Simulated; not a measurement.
C2H7FZn, closed shell: a relaxation.

in.yaml

```yaml
crystal:
  periodic: [false, false, false]
  atoms:
    - {symbol: Zn, position_ang: [-0.404811, -0.006572, -0.316365]}
    - {symbol: C, position_ang: [1.317500, 1.160359, 0.592007]}
    - {symbol: C, position_ang: [-1.335437, -1.708243, -0.365826]}
    - {symbol: H, position_ang: [0.589589, 1.439811, -0.140893]}
    - {symbol: F, position_ang: [-0.458030, 1.690394, -1.104460]}
    - {symbol: H, position_ang: [0.994196, 0.956848, 1.637532]}
    - {symbol: H, position_ang: [1.850050, 2.132597, 0.602361]}
    - {symbol: H, position_ang: [2.060193, 0.389442, 0.316776]}
    - {symbol: H, position_ang: [-2.385193, -1.458857, -0.529253]}
    - {symbol: H, position_ang: [-0.981955, -2.282235, -1.224909]}
    - {symbol: H, position_ang: [-1.246102, -2.313542, 0.533131]}
basis:
  gaussian: {orbitals: def2-TZVP}
hamiltonian: {xc: pbe0, dispersion: d4}
relax: {f_tol: 0.005, max_steps: 200}
```

Run by:

```bash
dft run in.yaml --threads 8 --pin off --events-out ev --progress --plain --max-ram 19148MiB
```

The run's output:

```
Functional definition: PBE0
  name "PBE0"
  cite "Adamo & Barone, J. Chem. Phys. 110, 6158 (1999) doi:10.1063/1.478522"
  cite "Perdew, Burke & Ernzerhof, Phys. Rev. Lett. 77, 3865 (1996) doi:10.1103/PhysRevLett.77.3865"
  parent pbe
  parameter a = 0.25
  parameter kappa = 0.804
  parameter beta = 0.06672455060314922
  exchange = (1 - a)*pbe_x(kappa = kappa, mu = beta*pi^2/3) + a*exact_x
  correlation = pbe_c(beta = beta)
1365 factors; their error is unknown
mean field evaluation 1: about -53301.6037 eV, gradient 8.4e1 eV
mean field evaluation 2: about -53290.7377 eV, gradient 1.2e2 eV
mean field evaluation 4: about -53314.5318 eV, gradient 5.2e0 eV
mean field evaluation 8: about -53314.5781 eV, gradient 2.7e-1 eV
mean field evaluation 16: about -53314.6610 eV, gradient 2.0e-4 eV
mean field -53314.66098443 eV, -1959.2776532027 hartree, gradient 3.6e-5 eV, S^2 0.000000; 0 other end points of the search recorded, 0 dependent functions left out
the calculation of the forces begins
reference -53314.66101968 eV, -1959.2776544979 hartree; 29, 29 occupied and 154, 154 virtual orbitals, 1365 factors
relax step   1: F+E_penalty+E_count = -53314.79095049 eV  Δ(F+E_penalty+E_count) = +0.000e0 eV  max|allowed force component| = 2.765e0 eV/Å  Δτ_max = 0.0000 Å  (28 SCF iters, accepted)
relax step   2: F+E_penalty+E_count = -53315.19778287 eV  Δ(F+E_penalty+E_count) = -4.068e-1 eV  max|allowed force component| = 9.647e-1 eV/Å  Δτ_max = 0.1582 Å  (31 SCF iters, accepted)
relax step   3: F+E_penalty+E_count = -53315.56030795 eV  Δ(F+E_penalty+E_count) = -3.625e-1 eV  max|allowed force component| = 9.051e-1 eV/Å  Δτ_max = 0.1947 Å  (32 SCF iters, accepted)
relax step   4: F+E_penalty+E_count = -53315.80731793 eV  Δ(F+E_penalty+E_count) = -2.470e-1 eV  max|allowed force component| = 5.259e-1 eV/Å  Δτ_max = 0.1947 Å  (31 SCF iters, accepted)
relax step   5: F+E_penalty+E_count = -53315.91469484 eV  Δ(F+E_penalty+E_count) = -1.074e-1 eV  max|allowed force component| = 3.352e-1 eV/Å  Δτ_max = 0.2000 Å  (30 SCF iters, accepted)
relax step   6: F+E_penalty+E_count = -53315.99649494 eV  Δ(F+E_penalty+E_count) = -8.180e-2 eV  max|allowed force component| = 2.471e-1 eV/Å  Δτ_max = 0.2000 Å  (30 SCF iters, accepted)
relax step   7: F+E_penalty+E_count = -53316.01622962 eV  Δ(F+E_penalty+E_count) = -1.973e-2 eV  max|allowed force component| = 2.395e-1 eV/Å  Δτ_max = 0.1906 Å  (31 SCF iters, accepted)
relax step   8: F+E_penalty+E_count = -53316.01870692 eV  Δ(F+E_penalty+E_count) = -2.477e-3 eV  max|allowed force component| = 6.435e-2 eV/Å  Δτ_max = 0.0351 Å  (32 SCF iters, accepted)
relax step   9: F+E_penalty+E_count = -53316.01935791 eV  Δ(F+E_penalty+E_count) = -6.510e-4 eV  max|allowed force component| = 2.517e-2 eV/Å  Δτ_max = 0.0237 Å  (32 SCF iters, accepted)
relax step  10: F+E_penalty+E_count = -53316.01965560 eV  Δ(F+E_penalty+E_count) = -2.977e-4 eV  max|allowed force component| = 4.711e-3 eV/Å  Δτ_max = 0.0259 Å  (32 SCF iters, accepted)
relax step  11: F+E_penalty+E_count = -53316.01985493 eV  Δ(F+E_penalty+E_count) = -1.993e-4 eV  max|allowed force component| = 2.344e-2 eV/Å  Δτ_max = 0.0543 Å  (32 SCF iters, accepted)
relax step  12: F+E_penalty+E_count = -53316.01990446 eV  Δ(F+E_penalty+E_count) = -4.953e-5 eV  max|allowed force component| = 8.141e-3 eV/Å  Δτ_max = 0.0102 Å  (32 SCF iters, accepted)
relax step  13: F+E_penalty+E_count = -53316.01995482 eV  Δ(F+E_penalty+E_count) = -5.036e-5 eV  max|allowed force component| = 5.099e-3 eV/Å  Δτ_max = 0.0202 Å  (32 SCF iters, accepted)
relax step  14: F+E_penalty+E_count = -53316.01999840 eV  Δ(F+E_penalty+E_count) = -4.358e-5 eV  max|allowed force component| = 1.025e-2 eV/Å  Δτ_max = 0.0276 Å  (32 SCF iters, accepted)
relax step  15: F+E_penalty+E_count = -53316.02002728 eV  Δ(F+E_penalty+E_count) = -2.887e-5 eV  max|allowed force component| = 1.230e-2 eV/Å  Δτ_max = 0.0230 Å  (31 SCF iters, accepted)
relax step  16: F+E_penalty+E_count = -53316.02006089 eV  Δ(F+E_penalty+E_count) = -3.361e-5 eV  max|allowed force component| = 1.582e-2 eV/Å  Δτ_max = 0.0184 Å  (32 SCF iters, accepted)
relax step  17: F+E_penalty+E_count = -53316.02010613 eV  Δ(F+E_penalty+E_count) = -4.524e-5 eV  max|allowed force component| = 2.193e-2 eV/Å  Δτ_max = 0.0308 Å  (32 SCF iters, accepted)
relax step  18: F+E_penalty+E_count = -53316.02013704 eV  Δ(F+E_penalty+E_count) = -3.091e-5 eV  max|allowed force component| = 2.362e-2 eV/Å  Δτ_max = 0.0170 Å  (32 SCF iters, accepted)
relax step  19: F+E_penalty+E_count = -53316.02017208 eV  Δ(F+E_penalty+E_count) = -3.504e-5 eV  max|allowed force component| = 2.902e-2 eV/Å  Δτ_max = 0.0255 Å  (32 SCF iters, accepted)
relax step  20: F+E_penalty+E_count = -53316.02019688 eV  Δ(F+E_penalty+E_count) = -2.480e-5 eV  max|allowed force component| = 2.714e-2 eV/Å  Δτ_max = 0.0115 Å  (32 SCF iters, accepted)
relax step  21: F+E_penalty+E_count = -53316.02025111 eV  Δ(F+E_penalty+E_count) = -5.423e-5 eV  max|allowed force component| = 2.733e-2 eV/Å  Δτ_max = 0.0317 Å  (31 SCF iters, accepted)
relax step  22: F+E_penalty+E_count = -53316.02027228 eV  Δ(F+E_penalty+E_count) = -2.117e-5 eV  max|allowed force component| = 3.130e-2 eV/Å  Δτ_max = 0.0238 Å  (31 SCF iters, accepted)
relax step  23: F+E_penalty+E_count = -53316.02030088 eV  Δ(F+E_penalty+E_count) = -2.860e-5 eV  max|allowed force component| = 2.491e-2 eV/Å  Δτ_max = 0.0064 Å  (32 SCF iters, accepted)
relax step  24: F+E_penalty+E_count = -53316.02035683 eV  Δ(F+E_penalty+E_count) = -5.595e-5 eV  max|allowed force component| = 6.152e-3 eV/Å  Δτ_max = 0.0190 Å  (32 SCF iters, accepted)
relax step  25: F+E_penalty+E_count = -53316.02038429 eV  Δ(F+E_penalty+E_count) = -2.745e-5 eV  max|allowed force component| = 1.526e-2 eV/Å  Δτ_max = 0.0288 Å  (31 SCF iters, accepted)
relax step  26: F+E_penalty+E_count = -53316.02040885 eV  Δ(F+E_penalty+E_count) = -2.457e-5 eV  max|allowed force component| = 1.429e-2 eV/Å  Δτ_max = 0.0211 Å  (31 SCF iters, accepted)
relax step  27: F+E_penalty+E_count = -53316.02043791 eV  Δ(F+E_penalty+E_count) = -2.906e-5 eV  max|allowed force component| = 6.997e-3 eV/Å  Δτ_max = 0.0217 Å  (31 SCF iters, accepted)
relax step  28: F+E_penalty+E_count = -53316.02045555 eV  Δ(F+E_penalty+E_count) = -1.764e-5 eV  max|allowed force component| = 1.397e-2 eV/Å  Δτ_max = 0.0282 Å  (32 SCF iters, accepted)
relax step  29: F+E_penalty+E_count = -53316.02047536 eV  Δ(F+E_penalty+E_count) = -1.981e-5 eV  max|allowed force component| = 1.028e-2 eV/Å  Δτ_max = 0.0171 Å  (33 SCF iters, accepted)
relax step  30: F+E_penalty+E_count = -53316.02049227 eV  Δ(F+E_penalty+E_count) = -1.691e-5 eV  max|allowed force component| = 8.915e-3 eV/Å  Δτ_max = 0.0193 Å  (31 SCF iters, accepted)
relax step  31: F+E_penalty+E_count = -53316.02048507 eV  Δ(F+E_penalty+E_count) = +7.207e-6 eV  max|allowed force component| = 2.272e-2 eV/Å  Δτ_max = 0.0209 Å  (32 SCF iters, rejected (line search))
relax step  32: F+E_penalty+E_count = -53316.02050512 eV  Δ(F+E_penalty+E_count) = -1.284e-5 eV  max|allowed force component| = 1.184e-3 eV/Å  Δτ_max = 0.0102 Å  (32 SCF iters, accepted)
relax step  33: F+E_penalty+E_count = -53316.02051855 eV  Δ(F+E_penalty+E_count) = -1.344e-5 eV  max|allowed force component| = 1.065e-2 eV/Å  Δτ_max = 0.0303 Å  (32 SCF iters, accepted)
relax step  34: F+E_penalty+E_count = -53316.02052822 eV  Δ(F+E_penalty+E_count) = -9.671e-6 eV  max|allowed force component| = 8.746e-3 eV/Å  Δτ_max = 0.0132 Å  (32 SCF iters, accepted)
relax step  35: F+E_penalty+E_count = -53316.02053681 eV  Δ(F+E_penalty+E_count) = -8.586e-6 eV  max|allowed force component| = 5.043e-3 eV/Å  Δτ_max = 0.0094 Å  (32 SCF iters, accepted)
relax step  36: F+E_penalty+E_count = -53316.02054353 eV  Δ(F+E_penalty+E_count) = -6.723e-6 eV  max|allowed force component| = 1.152e-2 eV/Å  Δτ_max = 0.0278 Å  (32 SCF iters, accepted)
relax step  37: F+E_penalty+E_count = -53316.02055006 eV  Δ(F+E_penalty+E_count) = -6.526e-6 eV  max|allowed force component| = 3.910e-3 eV/Å  Δτ_max = 0.0015 Å  (23 SCF iters, accepted)
relax step  38: F+E_penalty+E_count = -53316.02055572 eV  Δ(F+E_penalty+E_count) = -5.663e-6 eV  max|allowed force component| = 3.512e-3 eV/Å  Δτ_max = 0.0168 Å  (32 SCF iters, accepted)
Total energy: -53316.02059349 eV, -1959.3276179141 hartree
Atom 0 at    -1.189797     0.226180    -0.930647 Å, force    -0.000513     0.000016    -0.000220 eV/Å
Atom 1 at     1.492050     1.061994     0.671825 Å, force     0.000085    -0.000242     0.000156 eV/Å
Atom 2 at    -1.277156    -1.587326    -0.324788 Å, force    -0.000050    -0.003231     0.001043 eV/Å
Atom 3 at     0.982209     1.779103     0.026287 Å, force    -0.000324    -0.000304     0.000010 eV/Å
Atom 4 at    -1.143563     1.886071    -1.510074 Å, force     0.000250     0.000138     0.000115 eV/Å
Atom 5 at     0.835088     0.757175     1.487487 Å, force     0.000888     0.000424    -0.000919 eV/Å
Atom 6 at     2.381445     1.532179     1.090795 Å, force    -0.000355    -0.000762     0.000063 eV/Å
Atom 7 at     1.793367     0.184632     0.097760 Å, force    -0.000231     0.000807     0.000661 eV/Å
Atom 8 at    -2.193667    -2.068008    -0.670811 Å, force     0.003103     0.001272     0.001231 eV/Å
Atom 9 at    -0.423363    -2.152099    -0.703818 Å, force    -0.002674     0.001847     0.001373 eV/Å
Atom 10 at    -1.256613    -1.619900     0.766085 Å, force    -0.000178     0.000035    -0.003512 eV/Å
Dipole moment:     0.039608    -0.506613     0.214911 e Å

[the SCF lines of later steps are left out]
```

Hardware: 8 CPU threads of an Arm Neoverse V2, shared host. Wall time about 64 s.
